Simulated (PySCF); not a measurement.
Species: C₅H₁₃GeN.
Structure used (PBE0-D3(BJ)/def2-SVP), in Å, numbered top down from 1:
```xyz
20
C5H13GeN angstrom
N      3.1449    0.6963    0.1557
C      2.1361   -0.2993    0.4898
Ge     0.5882   -0.3499   -0.7357
C     -0.5345    1.2723   -0.6071
C     -1.9605    0.7093   -0.5460
C     -1.9737   -0.5848    0.2747
C     -0.9089   -1.5504   -0.2615
H      3.4980    0.5445   -0.7875
H      2.7383    1.6302    0.1548
H      1.7709   -0.1151    1.5141
H      2.6060   -1.2964    0.5220
H      1.1325   -0.5819   -2.1681
H     -0.2856    1.8029    0.3282
H     -0.3955    1.9830   -1.4342
H     -2.6742    1.4429   -0.1347
H     -2.3073    0.4817   -1.5703
H     -2.9783   -1.0404    0.2725
H     -1.7495   -0.3387    1.3286
H     -1.2633   -2.0629   -1.1705
H     -0.6348   -2.3286    0.4662
```

Computed with PySCF at PBE0/pcSseg-1 and B3LYP/def2-SVPD, non-relativistic, on one gas-phase PBE0-D3(BJ)/def2-SVP geometry that isn't relaxed in the solvent. The solvent is an IEF-PCM continuum (cavity from Bondi-type radii × 1.2). The model holds no explicit solvent molecules, cavitation or dispersion. Spin–orbit coupling is left out although an atom past zinc is present.

Gas phase at PBE0/pcSseg-1: HOMO -6.24 eV, LUMO 1.09 eV, dipole 1.02 D.

Q: What does the continuum do to the energy, the frontier levels and the dipole at PBE0/pcSseg-1 in tetrahydrofuran and acetone?

A: 
```json
{"solvent": "tetrahydrofuran", "ε": "7.426", "E(solvent) − E(gas) (kcal/mol)": "-3.66", "polarisation term (kcal/mol)": "-3.97", "distortion of the solute (kcal/mol)": "0.31", "HOMO (eV)": "-6.23", "LUMO (eV)": "1.30", "dipole (D)": "1.20"}
{"solvent": "acetone", "ε": "20.49", "E(solvent) − E(gas) (kcal/mol)": "-4.27", "polarisation term (kcal/mol)": "-4.71", "distortion of the solute (kcal/mol)": "0.44", "HOMO (eV)": "-6.24", "LUMO (eV)": "1.33", "dipole (D)": "1.22"}
```

The polarisation term is half the interaction of the solute with the surface charges that it induces; the rest is the cost of distorting the solute's density. The sum is the electrostatic part of solvation alone. From tetrahydrofuran to acetone the lowering changes by a factor 1.17, Onsager's factor (ε − 1)/(2ε + 1) by 1.15 and ε itself by 2.8.

Q: Which radius a makes the point-dipole formula ΔE = −[(ε − 1)/(2ε + 1)]·μ²/a³ give the value in acetone, with the gas-phase dipole?

A: μ = 0.402 au and |ΔE| = 0.00681 Eh give a = 1.18 Å; the farthest nucleus lies 3.59 Å from the centroid of the nuclei, so such a sphere wouldn't even hold the nuclei. The formula assumes a rigid point dipole at the centre of a sphere.

Q: Give the dipole vector in the frame of the coordinates (D, pointing from negative to positive charge), gas and acetone.

A: Gas (-0.92, 0.18, -0.40), solvent (-1.11, 0.27, -0.42). Its length changes by +20 % and its direction by 4°.

Q: Which IAO charges (PBE0/pcSseg-1) respond most in acetone (means over atoms taken as equivalent)?

A: 
```tsv
atoms	environment	gas (e)	solvent (e)	change
N1	primary amine nitrogen	-0.556	-0.587	-0.031
H8/H9	N–H hydrogen	+0.241	+0.253	+0.012
Ge3	germanium bonded to 3 C and H	+0.714	+0.722	+0.008
H12	Ge–H hydrogen	-0.109	-0.117	-0.008
H13/H20	methylene hydrogen	+0.136	+0.140	+0.004
C2	sp3 carbon bound to nitrogen	-0.384	-0.387	-0.003
```

Q: How do the nuclear quadrupole coupling constants eQVzz/h respond in acetone?

A: 
```csv
nucleus,Q (barn),gas (MHz),solvent (MHz),η gas,η solvent
14N at N1,0.02044,-5.45,-5.27,0.16,0.19
73Ge at Ge3,-0.196,20.83,21.47,0.41,0.20
```

Gas phase at B3LYP/def2-SVPD: HOMO -6.11 eV, LUMO 0.24 eV, dipole 1.06 D.

Q: What does the continuum do to the energy, the frontier levels and the dipole at B3LYP/def2-SVPD in acetone?

A: 
```csv
solvent,ε,E(solvent) − E(gas) (kcal/mol),polarisation term (kcal/mol),distortion of the solute (kcal/mol),HOMO (eV),LUMO (eV),dipole (D)
acetone,20.49,-4.16,-4.82,0.66,-6.09,0.49,1.40
```

Q: How does the static polarisability (B3LYP/def2-SVPD, frozen core, with the continuum's full static response) change?

A: 
```json
{"medium": "gas", "isotropic (au)": "99.7", "principal values (au)": "87.6, 94.0, 117.5", "⟨r²⟩ of the electrons (bohr²)": "1219.2"}
{"medium": "acetone", "isotropic (au)": "137.2", "principal values (au)": "126.3, 130.4, 154.9", "⟨r²⟩ of the electrons (bohr²)": "1220.6"}
```

The isotropic value in acetone is 1.38 times the gas-phase one; no cavity-field correction is applied. ⟨r²⟩ is taken about the centre of nuclear charge.

On an Arm Neoverse N1 with one thread, no GPU, on a shared host, this took 79 s of wall time and 1.1 GiB of memory at its peak. This is the whole shielding run at PBE0/pcSseg-1 in acetone, SCF included.
